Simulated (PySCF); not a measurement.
A GIAO shielding run with PySCF 2.14.0 with density-fitted response routines (density fitting, non-relativistic, gas phase) on `CC[Si@H](S[SiH2]C#C)C`, C₅H₁₂SSi₂:

```
$ OMP_NUM_THREADS=1 python probes_run.py task.json out

{"job": {"kind": "nmr", "xc": "PBE0", "basis": "pcSseg-1"}, "charge": 0, "multiplicity": 1}
C      0.533124    -1.119373     3.428374
C      1.116903    -0.355069     2.706661
Si     1.998252     0.802904     1.567547
S      2.018070     0.004325    -0.434781
Si     0.081770    -0.917562    -0.714125
C     -0.069487    -1.214494    -2.579096
C     -1.299403     0.215343    -0.048992
C     -1.361825     1.573267    -0.741793
H      0.028167    -1.784231     4.069370
H      1.281504     2.076699     1.568044
H      3.407168     0.909630     1.913427
H      0.098720    -2.171875     0.043476
H      0.702703    -1.895299    -2.923390
H     -1.033715    -1.647835    -2.826479
H      0.039750    -0.289957    -3.139018
H     -1.154877     0.364994     1.022903
H     -2.260097    -0.288221    -0.163322
H     -0.405553     2.087641    -0.667972
H     -2.124191     2.204681    -0.287761
H     -1.602131     1.455109    -1.796109
```

Hardware: 1 thread of an Arm Neoverse N1, shared host. The job also computes population analyses, field gradients.

Q: How large is the calculation?

A: 86 electrons, 217 basis functions and 1194 auxiliary functions.

Q: How long does it take, and how much memory does it need?

A: 93 s of wall time, with 14 SCF cycles and 5 response iterations; peak memory 0.94 GiB. Times on a shared host scatter by some tens of per cent.
